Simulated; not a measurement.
The numbers below are computed, except where a source is named.
Species: Cm3+. Configuration: [Rn] 5f7 (the NIST ground configuration).

Level of theory: non-relativistic Kohn-Sham, exchange-only B88, spin-polarised, spherical densities, point nucleus; open shells are filled with parallel spins first (spin-orbit coupling, left out, can overturn this in heavy ions); relativity is left out, which matters for an element this heavy (a radial shooting solver on a logarithmic mesh with Libxc functionals).

Energy parts (eV):
part                   energy
total              -772577.62
kinetic             772577.62
electron-nucleus  -1830737.85
Hartree             298157.64
exchange            -12575.02

Orbitals (lengths in bohr, moments of r in powers of bohr; <r^-3> diverges for s and p1/2; r(max) is where P^2 peaks):
orbital,occ.,eigenvalue (eV),<1/r>,r(max),<r^-3>
1s up,1,-109777.9,95.44,0.01046,-
1s down,1,-109777.9,95.44,0.01046,-
2s up,1,-19224.78,22.67,0.05651,-
2s down,1,-19224.70,22.67,0.05651,-
2p up,3,-18628.93,22.72,0.04371,32150
2p down,3,-18628.88,22.72,0.04371,32150
3s up,1,-4929.912,8.962,0.1523,-
3s down,1,-4928.676,8.962,0.1523,-
3p up,3,-4635.537,8.930,0.1426,7344
3p down,3,-4634.402,8.930,0.1426,7346
3d up,5,-4085.206,8.886,0.1109,1343
3d down,5,-4084.374,8.887,0.1109,1343
4s up,1,-1287.843,4.093,0.3304,-
4s down,1,-1287.364,4.093,0.3304,-
4p up,3,-1149.899,4.019,0.3266,1936
4p down,3,-1149.385,4.020,0.3267,1935
4d up,5,-892.0790,3.876,0.3134,327.0
4d down,5,-891.4601,3.876,0.3135,326.9
4f up,7,-533.2497,3.655,0.2636,86.24
4f down,7,-532.2748,3.655,0.2637,86.23
5s up,1,-301.6159,1.924,0.6722,-
5s down,1,-297.1930,1.932,0.6706,-
5p up,3,-246.7724,1.836,0.6904,477.7
5p down,3,-242.1484,1.844,0.6885,483.0
5d up,5,-150.0880,1.638,0.7351,68.05
5d down,5,-145.0953,1.646,0.7323,68.90
5f up,7,-38.3481,1.189,0.8765,10.01
5f down,0,-33.4514,1.170,0.8738,9.779
6s up,1,-62.3231,0.8297,1.427,-
6s down,1,-59.0551,0.8090,1.446,-
6p up,3,-46.5386,0.7413,1.553,79.35
6p down,3,-43.9452,0.7175,1.583,72.43

The highest occupied level is 5f up at -38.348 eV. The electron density at the nucleus is 6.396e+05 e/bohr^3. Spin moment in Bohr magnetons: 7. The density falls to 0.001 e/bohr^3 at r = 3.51 bohr. Virial ratio -V/T = 2.00000. The spin density at the nucleus is -0.188 e/bohr^3 (1s 0.005, 2s -0.479, 3s -1.170, 4s 0.101, 5s -5.378, 6s 6.733).

Time and hardware: the calculation behind this needed 0.22 s of wall time on one thread (processor not recorded).
